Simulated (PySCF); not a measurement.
## Ionisation energy of Th⁶²⁺ by level of theory

Th⁶²⁺ [Ar] 3d10 (1S) → Th⁶³⁺ [Ar] 3d9 (2D), as a difference of total energies. All numbers are calculated (PySCF 2.14, the non-relativistic Hamiltonian (point nucleus), in an uncontracted even-tempered set (16 s from 18 bohr⁻², ratio 2.5; 10 p from 23 bohr⁻², ratio 2.5; 7 d from 23 bohr⁻², ratio 2.5; 4 f from 95 bohr⁻², ratio 2.7; 3 g from 140 bohr⁻², ratio 2.7)). Correlated levels: outer shells: [Ne] frozen; virtual orbitals above 40 to 60 times the deepest correlated orbital energy dropped. The calculations carry no spin-orbit coupling.

```csv
method,ionisation energy (eV)
UHF,7003.7
LDA,6999.1
PBE,6998.4
PBE0,7000.3
r2SCAN,7001.0
BHandHLYP,7001.8
B2PLYP,7002.0
MP2 (outer shells),7005.3
SCS-MP2 (outer shells),7005.0
```

A first-order spin-orbit estimate (lowest level to lowest level, LS coupling) adds -61.450 eV.

All relativistic terms are absent from these numbers, so their closeness to the reference says little about the methods.

For comparison: 6972 ± 15 eV (theoretical estimate listed by NIST; NIST Atomic Spectra Database, ionization energies).
